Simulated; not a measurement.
A set of 12 reactions (ligand exchange), with CCSD(T)/CBS values in kJ/mol:

```
                                                                        reaction      ΔE
                      `CBB(C)[SiH3]` + `[SH][GeH3]` → `CB[S][GeH3]` + `CB[SiH3]`   -97.6
                                    `CC[Te][SiH3]` + PH₃ → `[SiH3]P` + `CC[TeH]`    41.3
                             `O[SiH](F)N[SiH3]` + NH₃ → `N[SiH](O)F` + `N[SiH3]`    11.8
                                     `[OH][Sn][SH]` + H₂S → `[SH][Sn][SH]` + H₂O   -42.1
             `[OH][Ge]([OH])([Cl])[Cl]` + H₂S → `[OH][Ge]([OH])([SH])[Cl]` + HCl    21.4
                `C=C[CH2][Al]([Cl])[Cl]` + CH₃SH → `C[S][Al]([Cl])[Cl]` + `C=CC`  -104.2
                                       `BCN=C=C` + `BNCC` → `BN(B)CC` + `C=C=NC`   -99.7
                               `CBCC(O)=S` + `OC=[Se]` → `CBOC=[Se]` + `CC(O)=S`  -141.1
            `CBB(C)[SiH3]` + `C[CH2][AlH][OH]` → `C[CH2][AlH][O][SiH3]` + `CBBC`  -116.6
                                  `C=N[SiH2][GeH3]` + HCl → `C=N[SiH2]Cl` + GeH₄   -95.7
                   `C[O][SnH]([F])[Cl]` + CH₃NH₂ → `C[NH][SnH]([F])[Cl]` + CH₃OH    19.8
`BC(=C)[NH][GeH3]` + `[SiH3][SiH2][SeH]` → `B[Se][SiH2][SiH3]` + `C=C[NH][GeH3]`   -64.2
```

Computed with an electronic-structure code on PBE0-D4/def2-TZVP structures; ΔE is electronic, products minus reactants. CCSD(T)/CBS is the MP2 limit (def2-TZVPP, def2-QZVPP) plus CCSD(T) − MP2 in def2-TZVPP, frozen cores. This one scheme is used for every species. DFT in def2-TZVPP. B3LYP here is the variant with VWN-RPA as its local correlation; programs differ in this. def2 core potentials past Kr. For Ge, Se, Sn, Te outer-core shells are correlated without core-valence functions, which leaves a few kJ/mol of doubt a bond. Scalar relativity is left out up to krypton. One conformer a species, not always the lowest.

**Question.** Give the mean, mean absolute and largest difference (level minus CCSD(T)/CBS, kJ/mol) for: PBE-D4, r2SCAN-D4, B3LYP-D4, ωB97X-V, PBE, r2SCAN, PBE0, HF/def2-TZVPP, MP2/def2-TZVPP, HF/def2-QZVPP, MP2/def2-QZVPP, HF/CBS(def2), MP2/CBS(def2), CCSD/CBS(def2). (An estimate is asked.)

**Answer.** The program gave:
```tsv
level	mean	mean absolute	largest
PBE-D4	5.5	7.6	29.1
r2SCAN-D4	2.5	3.9	8.9
B3LYP-D4	1.0	2.2	6.6
ωB97X-V	1.9	3.7	9.5
PBE	5.2	7.9	27.3
r2SCAN	2.3	4.1	8.5
PBE0	2.6	5.4	15.0
HF/def2-TZVPP	-5.9	10.4	-39.4
MP2/def2-TZVPP	-1.8	3.2	-8.5
HF/def2-QZVPP	-5.7	10.8	-41.8
MP2/def2-QZVPP	-1.9	3.3	-7.4
HF/CBS(def2)	-5.7	10.9	-42.1
MP2/CBS(def2)	-2.1	3.5	-7.3
CCSD/CBS(def2)	-0.5	1.4	-6.0
```

The largest T1 diagnostic in the set is 0.017, for `CBOC=[Se]` (customary mark 0.02).

CCSD(T)/CBS is a level of theory with its own doubt, and the functionals carry their triple-zeta basis error, so these figures describe this set and don't rank the functionals.

Wall-clock times of runs on species here (2 to 15 atoms): PBE-D4/def2-TZVPP single point (45 runs), 0.2 to 11 s each on 2 to 4 threads, plus one NVIDIA H100 GPU for one of the runs; r2SCAN-D4/def2-TZVPP single point (45 runs), 0.45 to 17 s each on 2 to 4 threads, plus one NVIDIA H100 GPU for one of the runs; MP2/def2-QZVPP single point (33 runs), 4.8 to 52 s each on 2 to 4 threads, plus one NVIDIA H100 GPU for one of the runs; PBE0-D4/def2-TZVP vibrational analysis (37 runs), 0.8 s to 5.2 min each on 2 to 4 threads. They ran on various AMD EPYC, Arm Neoverse and Intel Xeon processors (where recorded). Some hosts and some GPUs were shared with other jobs. The program was a development build.
